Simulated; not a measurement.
Values are calculated unless marked as measured or tabulated.
Task: The mean radii <r> (bohr) of the occupied orbitals of an atom or ion are listed with their occupations. Code: a radial shooting solver on a logarithmic mesh with Libxc functionals. Model: Dirac Kohn-Sham, relativistic LDA (MacDonald-Vosko exchange, VWN5 correlation), spin-unpolarised, spherical densities, finite nucleus; Fermi nuclear charge, rms radius of each element as measured or else 0.836 A^(1/3) + 0.57 fm.

| orbital | occ. | <r> |
|---|---|---|
| 1s1/2 | 2 | 0.01308 |
| 2s1/2 | 2 | 0.05340 |
| 2p1/2 | 2 | 0.04297 |
| 2p3/2 | 4 | 0.05318 |
| 3s1/2 | 2 | 0.1306 |

Name the element and its charge. Open shells, if any, fill j = l - 1/2 first.

Result: Z = 95, americium, charge +83: Am83+ in [Ne] 3s2. The 1s radius gives Z: for a bare nucleus <r> = (2 gamma + 1)/(2Z) with gamma = sqrt(1 - (Z/c)^2), 0.01285 bohr for Z = 95, and screening makes it slightly larger (0.01308 here). The occupations add up to 12, and the charge is Z minus that.

Timing: the calculation behind this needed 0.04 s (wall time) on one thread (processor not recorded).
